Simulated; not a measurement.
A made-up structure of CH3BFSi (charge -1), singlet:

B1  (-0.074, 0.177, 0.057)
C2  (-0.919, 1.333, -0.096)
Si3  (0.835, -1.213, -0.056)
F4  (0.426, -2.688, 0.532)
H5  (-1.458, 1.544, -0.984)
H6  (-1.029, 2.037, 0.688)
H7  (2.316, -1.327, -0.128)
(Å)

It is relaxed with PBE-D4/def2-SVPD and then PBE0-D4/def2-TZVPD. Atoms count as bonded within 1.22 times the sum of their covalent radii (H–H: 0.88 Å). The end point is not checked to be a true minimum.

Problem. Does its bonding change? (A judgement: the text doesn't fix the answer.)

Solution. By the calculation: No: no bond forms or breaks.

Where it ends: The first stage lowers the energy by 0.90 eV in 13 steps. It ends as CH₃BFSi ([CH2][B][SiH][F]), total charge -1:
B1  (-0.096, 0.183, 0.039)
C2  (-0.902, 1.337, -0.074)
Si3  (0.869, -1.433, -0.395)
F4  (0.417, -2.694, 0.603)
H5  (-1.541, 1.537, -0.934)
H6  (-0.937, 2.107, 0.695)
H7  (2.287, -1.174, 0.079)
(Å)

Labels in which every atom is bracketed show which atoms are joined, not bond orders.

For scale, one of the runs: PBE0-D4/def2-TZVPD relaxation, 184 basis functions, launched by `dft run in.yaml --threads 2 --pin off --events-out ev --progress --plain --max-ram 4352MiB`. The run took about 36 s on 2 CPU threads of an AMD EPYC 9R14 (shared host).
